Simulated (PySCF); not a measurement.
Compounds:

A. SMILES CN1C[C@H](F)C=N1
B. SMILES C=C=CCF
C. SMILES N#C[Si@H](C=O)/C=C/C1CC1

Spectrum 1. $^{1}$H NMR (500 MHz, computed): δ 6.44 (dt, J = 2.7, 1.4 Hz, 1H), 6.08 (m, 1H), 3.74 (m, 1H), 3.14 (d, J = 3.2 Hz, 3H), 2.96 (ddd, J = 54.6, 13.6, 7.3 Hz, 1H). $^{13}$C{$^{1}$H} NMR (computed): δ 132.6 (CH, d, J = 18.6 Hz), 99.9 (CH, d, J = 239.9 Hz), 60.8 (CH2, d, J = 14.5 Hz), 41.9 (CH3).

Spectrum 2. $^{1}$H NMR (500 MHz, computed): δ 12.18 (d, 1H), 6.19 (m, 1H), 5.82 (m, 1H), 4.73 (m, 1H), 1.61 (m, 1H), 0.99 (m, 1H), 0.98 (m, 1H), 0.66 (m, 1H), 0.64 (m, 1H). $^{13}$C{$^{1}$H} NMR (computed): δ 241.1 (CH), 172.7 (CH), 123.7 (C), 113.3 (CH), 23.9 (CH), 11.2 (CH2), 11.2 (CH2).

Spectrum 3. $^{1}$H NMR (500 MHz, computed): δ 5.72 (m, 1H), 5.27 (m, 2H), 5.06 (m, 2H). $^{13}$C{$^{1}$H} NMR (computed): δ 221.0 (C), 93.8 (CH), 85.8 (CH2), 79.7 (CH2).

Isolated molecule, non-relativistic Hamiltonian, one computed conformer, averaged over atoms made equivalent by symmetry, fast rotation or ring inversion. J: B3LYP/pcJ-1 (spin–dipole term left out of most H,H and C,H couplings); NMR shieldings at PBE0/pcSseg-1/GIAO; structure optimised with GFN2-xTB; PySCF 2.14.

Referencing at the same level of theory: TMS for $^{1}$H (31.72 ppm), $^{13}$C (186.93 ppm). Multiplet labels drop J under 1 Hz and among equivalent protons, and merge close values. Unscaled 3J(H,H) run several per cent high. Splittings of carbon signals by F and P are missing where no couplings were computed. Where no couplings were computed, multiplicities follow the n + 1 count of equivalent neighbours, and m marks all less simple cases (inequivalent or close neighbours, rings, F or P nearby). Vicinal couplings that depend on rotamer populations or ring flexing (ring, CH–CH, X–H and H–F types) are those of the one conformer. One-bond C–F couplings are unscaled and too large by tens of Hz. Shifts are as computed. Against solution values, carbons near 30 ppm lie about +3 ppm off and those near 130 ppm about +5 ppm. Of 1211 compounds with measured shifts, 218 miss one by over three times the rms of a fit or turn the order of signals round; such compounds aren't used in these exercises.

Question: Which spectrum belongs to which compound?

Answer: 1–A, 2–C, 3–B.

- Spectrum 1 (A): 4 $^{13}$C signals; δC 99.9 is an sp3 CH bonded to F; δC 60.8 is an sp3 CH2 bonded to N.
- Spectrum 2 (C): 7 $^{13}$C signals; δC 123.7 is a nitrile carbon; δC 113.3 is an alkene CH.
- Spectrum 3 (B): 4 $^{13}$C signals; δC 221.0 is a central carbon of an allene; δC 85.8 is an allylic sp3 CH2 bonded to F.

Wall time of the runs: PBE0/pcSseg-1 NMR shielding (3 runs, 10 to 19 atoms), 6.4 s to 2.3 min each; B3LYP/pcJ-1 indirect spin-spin coupling (14 atoms), 2.7 min. They ran on one thread of Arm Neoverse V1 or Intel Xeon at 2.5 GHz (where recorded). Each time covers all that its run computed. Some hosts were shared, so the times are rough.
